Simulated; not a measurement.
Basis sets compared for trans-Mn(H2O)2(malonaldehydate)2 (C6H10MnO6). The state is a sextet with charge 0. Geometry r2SCAN-D4/def2-SVP. The program on 2 threads of AMD EPYC 7R13 on a shared host and a share (18 GiB) of an NVIDIA H100 80GB HBM3; times are rough, and most runs start from earlier orbitals.

Cartesian coordinates in Å:
```
C -2.2872 0.9681 1.7267
C -3.1828 1.3029 0.7041
C -2.9027 1.1562 -0.6726
C 2.0386 -0.8813 -2.2992
C 3.0011 -1.2441 -1.3312
C 2.8048 -1.1315 0.0505
Mn -0.0935 0.0289 -0.3211
O -0.6531 -2.0073 0.5337
O 0.9324 1.9169 0.4364
O -1.1147 0.4920 1.5975
O -1.8451 0.7167 -1.1907
O 0.8900 -0.4146 -2.0916
O 1.7678 -0.7004 0.6478
H -1.1041 -1.6334 1.3105
H 0.2427 -2.1860 0.8689
H 1.7116 1.4426 0.7745
H 0.3635 1.9861 1.2229
H -2.6423 1.1380 2.7688
H -4.1591 1.7037 0.9880
H -3.7101 1.4651 -1.3746
H 2.3324 -1.0257 -3.3636
H 3.9583 -1.6371 -1.6831
H 3.6517 -1.4559 0.6973
```

Single mean-field runs in def2-TZVP are fitted with def2-universal-jkfit. Another isomer (sextet) lies 0.28 eV lower at PBE0-D4/def2-TZVP; other spin states weren't run for this one.

Binding counts from free atoms (C triplet, Mn sextet, O triplet, H doublet) in the same basis, without a counterpoise term.

```csv
level,functions,energy (Eh),HOMO (eV),LUMO (eV),binding per atom (eV),wall time
PBE-D4/def2-SVP,249,-1835.5003,-3.73,-2.44,4.68,9 s
PBE0-D4/def2-SVP,249,-1835.5423,-5.92,-1.43,4.52,11 s
```

**Question.** Estimate the rows for PBE-D4/def2-TZVP (with forces), PBE0-D4/def2-TZVP.

**Answer.** 
```
                         level  functions  energy (Eh)  HOMO (eV)  LUMO (eV)  binding per atom (eV)  wall time
PBE-D4/def2-TZVP (with forces)        477   -1836.4391      -3.94      -2.72                   4.60      8.6 s
             PBE0-D4/def2-TZVP        477   -1836.4691      -6.04      -1.65                   4.44       11 s
```
